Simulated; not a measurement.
The antimony ion Sb+, configuration [Kr] 4d10 5s2 5p2.

Calculated with a radial shooting solver on a logarithmic mesh with Libxc functionals: Dirac Kohn-Sham, BLYP, spin-unpolarised, spherical densities, finite nucleus; open shells are shared between the two j in proportion to 2j + 1; Fermi nuclear charge, rms radius 4.6802 fm.

Energy parts (eV):
part                       energy
total                 -176429.274
kinetic                186172.673
electron-nucleus      -427974.682
Hartree                 70026.213
exchange-correlation    -4653.478

Orbitals (lengths in bohr, moments of r in powers of bohr):
orbital      occ.  eigenvalue (eV)     <r^2>  small-component weight
1s1/2           2        -30296.10  0.001094                3.52e-02
2s1/2           2        -4615.950   0.01767                7.47e-03
2p1/2           2        -4319.482   0.01311                7.49e-03
2p3/2           4        -4067.544   0.01441                7.14e-03
3s1/2           2        -911.4752    0.1249                2.18e-03
3p1/2           2        -790.2465    0.1197                2.12e-03
3p3/2           4        -743.7713    0.1281                2.02e-03
3d3/2           4        -529.5255    0.1092                1.91e-03
3d5/2           6        -519.8649    0.1117                1.88e-03
4s1/2           2        -156.9313    0.7072                6.00e-04
4p1/2           2        -115.9224    0.7911                5.39e-04
4p3/2           4        -107.3001    0.8479                5.09e-04
4d3/2           4         -42.4880     1.233                3.64e-04
4d5/2           6         -41.2398     1.266                3.56e-04
5s1/2           2         -20.5440     5.269                9.20e-05
5p1/2    0.666667         -12.4074     7.789                6.19e-05
5p3/2     1.33333         -11.6662     8.426                5.73e-05

The highest occupied level is 5p3/2 at -11.666 eV. For comparison, the ionisation energy in NIST's Atomic Spectra Database is 16.63 eV (measured). In exact Kohn-Sham theory the highest level is minus the ionisation energy, but local and semilocal functionals leave it too shallow, through self-interaction and a potential that decays too fast; potentials with the right tail come closer. Summed over all electrons, <r^2> = 48.11 bohr^2, which gives a Langevin (diamagnetic) susceptibility term of -38.1 x 10^-6 cm^3/mol. The density falls to 0.001 e/bohr^3 at r = 4.29 bohr.

Beside tabulated values, note that spin-unpolarised runs miss the spin-polarisation part of the exchange energy of open shells.

Timing: the calculation behind this took 0.12 s of wall time on one thread (processor not recorded).
